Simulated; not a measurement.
One change: `CC(C)CB(Cl)Cl` becomes `C=CCB(Cl)Cl`.

PBE0-D4/def2-TZVP geometries, multiplicity 1. Each molecule was computed in one conformer, which needn't be the lowest.

```csv
property,`CC(C)CB(Cl)Cl`
size of the dipole moment (ωB97M-V/def2-TZVPP) / D,1.48
HOMO–LUMO gap (PBE0/def2-TZVPP) / eV,7.56
HOMO energy (PBE/def2-TZVPP) / eV,-7.36
HOMO energy (ωB97M-V/def2-TZVPP) / eV,-10.99
HOMO–LUMO gap (PBE/def2-TZVPP) / eV,5.22
HOMO–LUMO gap (ωB97M-V/def2-TZVPP) / eV,11.90
```

Give the same properties after the change, and the shifts. (Best estimate.)

The calculation gave: 
```
                                          property  `C=CCB(Cl)Cl`  shift
size of the dipole moment (ωB97M-V/def2-TZVPP) / D           1.20  -0.28
              HOMO–LUMO gap (PBE0/def2-TZVPP) / eV           6.16  -1.40
                 HOMO energy (PBE/def2-TZVPP) / eV          -6.44   0.92
             HOMO energy (ωB97M-V/def2-TZVPP) / eV          -9.80   1.19
               HOMO–LUMO gap (PBE/def2-TZVPP) / eV           4.08  -1.14
           HOMO–LUMO gap (ωB97M-V/def2-TZVPP) / eV          10.48  -1.42
```

With PBE0 the HOMO rises by 1.16 eV and the LUMO falls by 0.23 eV, so the gap narrows by about 1.39 eV. PBE moves the HOMO by 0.92 eV and ωB97M-V by 1.19 eV. The zero-point energy changes by -134.3 kJ/mol with -15 modes. Dipoles are sizes alone; their direction can turn.

Positive LUMOs are unbound, so they and the gaps depend on the basis.

Wall times of runs on species here (11 to 16 atoms): PBE0-D4/def2-TZVPP single point (2 runs), 3.7 to 4.8 s each on 2 to 4 threads, plus one NVIDIA H100 GPU for one of the runs; PBE0-D4/def2-TZVP vibrational analysis (2 runs), 2.6 to 3.2 min each on 2 to 4 threads, plus one NVIDIA H100 GPU for one of the runs. They ran on AMD EPYC 7R13 or Arm Neoverse V2. The hosts and some GPUs were shared, so the times are rough. The program was a development build.
